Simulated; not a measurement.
## Ligand exchange: SiH2Br2 + C3H4F2 → SiH2(CH3)Br + C2HBrF2

Species: SiH2Br2 `Br[SiH2]Br`, singlet; C3H4F2 `C/C(F)=C/F`, singlet; SiH2(CH3)Br, singlet; C2HBrF2 `F/C=C(\F)Br`, singlet. The partners trade Br for CH3: Si–Br and C–CH3 bonds give way to Si–CH3 and C–Br.

Shapes, held fixed at every level: PBE0-D4/def2-TZVP. Programs: an electronic-structure code. Electronic energies: no zero-point or thermal term.

```
              level                    kind  ΔE (kJ/mol)  less CCSD(T)/def2-TZVPP core time (sum over the molecules)
      HF/def2-TZVPP            Hartree–Fock       +151.9                    +22.2                                  –
B3LYP-D4/def2-TZVPP           global hybrid       +130.9                     +1.2                               36 s
 PBE0-D4/def2-TZVPP           global hybrid       +132.4                     +2.7                               28 s
 wB97X-V/def2-TZVPP  range-separated hybrid       +132.0                     +2.3                               68 s
  B2PLYP/def2-TZVPP           double hybrid       +132.3                     +2.6                               47 s
    CCSD/def2-TZVPP   coupled cluster or CI       +133.3                     +3.6                                  –
 CCSD(T)/def2-TZVPP   coupled cluster or CI       +129.7                      0.0                             14 min
```

The highest level, CCSD(T)/def2-TZVPP, gives ΔE = +129.7 kJ/mol; the levels span +129.7 to +151.9. The column of differences is taken from that level and isn't an error. No measured value is set beside it here. Relativity is left out for Br. Outer-core shells of Br are correlated, in sets that cover them unevenly. Core time is wall time times threads, on shared x86 and Arm servers, and rough.

Time and hardware: 22 timed runs behind this (inputs of 5 to 9 atoms) took 1.2 s to 4.1 min of wall time each (median 5.5 s), on 2 to 4 threads of Arm Neoverse V1 (where recorded). Among them: PBE0-D4/def2-TZVPP single point (4 runs), 1.2 to 6.5 s each; CCSD(T)/def2-TZVPP single point (4 runs), 14 s to 4.1 min each. This isn't a like-for-like benchmark. Some hosts were shared, so the times are rough. The program was a development build.
